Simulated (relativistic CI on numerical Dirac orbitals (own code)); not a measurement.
## One change at a time: Fr XXI

Base calculation: Dirac-Coulomb-Breit CI, KLI orbitals optimised for each configuration, a model potential for QED, unscaled Slater integrals.

CI space (outside the closed core [Kr] 4d10): 4f¹⁴5s²5p⁵, 4f¹⁴5s5p⁶, 4f¹⁴5s²5p⁴5d, 4f¹⁴5s5p⁵5d, 4f¹⁴5s²5p⁴5f, 4f¹³5s²5p⁶, 4f¹⁴5s5p⁵5f, 4f¹⁴5s²5p⁴5g, 4f¹⁴5s²5p⁴6s, 4f¹⁴5p⁶5d, 4f¹⁴5s5p⁴5d², 4f¹⁴5s5p⁵5g, 4f¹⁴5s²5p³5d5f, 4f¹⁴5s²5p⁴6p, 4f¹³5s²5p⁵5d, 4f¹⁴5p⁶6s, 4f¹⁴5p⁶5f, 4f¹⁴5s5p⁵6s, 4f¹⁴5s²5p⁴6d, 4f¹⁴5s5p⁴5d6s, 4f¹⁴5s²5p³5f6s, 4f¹⁴5s5p⁵6p, 4f¹⁴5s²5p³5d², 4f¹⁴5s²5p²5d³, 4f¹⁴5s5p³5d³, 4f¹⁴5s²5p²5d²5f, 4f¹⁴5s5p³5d²5f, 4f¹⁴5p⁵5d², 4f¹⁴5p⁴5d³, 4f¹⁴5p⁴5d²5f, 4f¹³5p⁶5d², 4f¹⁴5s²5p³5d6s, 4f¹⁴5s²5p²5d²6s, 4f¹⁴5s5p³5d²6s, 4f¹⁴5s²5p²5d5f6s, 4f¹⁴5s5p³5d5f6s, 4f¹⁴5s²5p³6s², 4f¹⁴5s²5p²5d6s², 4f¹⁴5s5p³5d6s², 4f¹⁴5s²5p²5f6s², 4f¹⁴5s5p³5f6s². Double excitations out of closed p, d and f shells are left out; levels of such configurations are missing from the list, as are those of other unlisted configurations, and high levels can miss mixing partners. These lack a partner that the ground configuration has and come out too high: 4f¹⁴5s²5p⁴5g, 4f¹⁴5s5p⁵5g, 4f¹⁴5s²5p⁴6p, 4f¹³5s²5p⁵5d, 4f¹⁴5s²5p⁴6d.

Variants: (1) only the first 3 configurations; (2) one mean potential for all configurations. Shifts of the energy above 4f¹⁴5s²5p⁵ ²P°3/2, in cm⁻¹, for the lowest level and the first level of each name with at least 55 % of one term (blank where a level changes its place among those of its configuration and J or its character, or is not in the variant):

| Level | Base | Δ(1) | Δ(2) |
| --- | --- | --- | --- |
| 4f¹⁴5s²5p⁵ ²P°3/2 | 0 | 0 | 0 |
| 4f¹⁴5s²5p⁵ ²P°1/2 | 348565 | +3202 | -125 |
| 4f¹⁴5s²5p⁴5d ²D3/2 | 719298 | +1976 | -317 |
| 4f¹⁴5s²5p⁴5d ⁴F9/2 | 731619 | +168 | -284 |
| 4f¹⁴5s5p⁶ ²S1/2 | 849791 | +4098 | -69 |
| 4f¹⁴5s²5p⁴5d ⁴D1/2 | 988783 | +3262 | -195 |
| 4f¹⁴5s²5p⁴5d ²G7/2 | 1034111 | +5037 | -206 |
| 4f¹⁴5s²5p⁴5d ²G9/2 | 1090778 | +4310 | -186 |
| 4f¹³5s²5p⁶ ²F°7/2 | 1266587 |  | +17883 |
| 4f¹³5s²5p⁶ ²F°5/2 | 1327445 |  | +18986 |
| 4f¹⁴5s5p⁵5d ⁴F°9/2 | 1493662 |  | -412 |

At this charge energies of transitions that change n are usually good to better than 1 %, and those within a shell (Δn = 0) to a few per cent.

Ionisation energy from the two ground configurations alone: base 539.239 eV. The NIST ASD value (theoretical) is 560 eV. The gap of more than 2 % comes from missing correlation, or from a tabulated value that is itself an estimate.

LS names give the leading component of a level, which can be under half, so a name can repeat, a term be missing and a line seem to break the LS rules.

Run times: 3 timed runs behind this took 0.22 to 25 s of wall time each, on one thread of Intel Xeon Platinum 8488C (Sapphire Rapids). The hosts were shared with other jobs.
